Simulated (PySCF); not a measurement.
F4S. Atoms are numbered in the order given.

```xyz
5

F      1.2204     0.0000    -0.6181
S      0.0000     0.0000     0.3866
F      0.0000     1.6541     0.2744
F      0.0000    -1.6541     0.2744
F     -1.2204     0.0000    -0.6181
```

Coordinates come from a PBE0-D3(BJ)/def2-SVP optimisation.

These are PBE/def2-TZVP run with PySCF values and carry that method's errors.

ESP charges are fitted to the potential on shells at 1.4 to 2.0 van der Waals radii. Atomic charges (e):

| atom | IAO | meta-Löwdin | ESP fit | Mulliken | Löwdin |
|---|---|---|---|---|---|
| F1 | -0.39 | -0.35 | -0.05 | -0.12 | -0.05 |
| S2 | 1.77 | 1.59 | 0.55 | 0.70 | 0.47 |
| F3 | -0.49 | -0.44 | -0.23 | -0.23 | -0.19 |
| F4 | -0.49 | -0.44 | -0.23 | -0.23 | -0.19 |
| F5 | -0.39 | -0.35 | -0.05 | -0.12 | -0.05 |

Give the Mayer and Wiberg (Löwdin basis) orders of the bonds. (An estimate is asked for; the answer gives what the named calculation found.)


```
bond   Mayer  Wiberg
-----  -----  ------
F1–S2   1.12    1.61
S2–F3   0.98    1.49
S2–F4   0.98    1.49
S2–F5   1.12    1.61
```
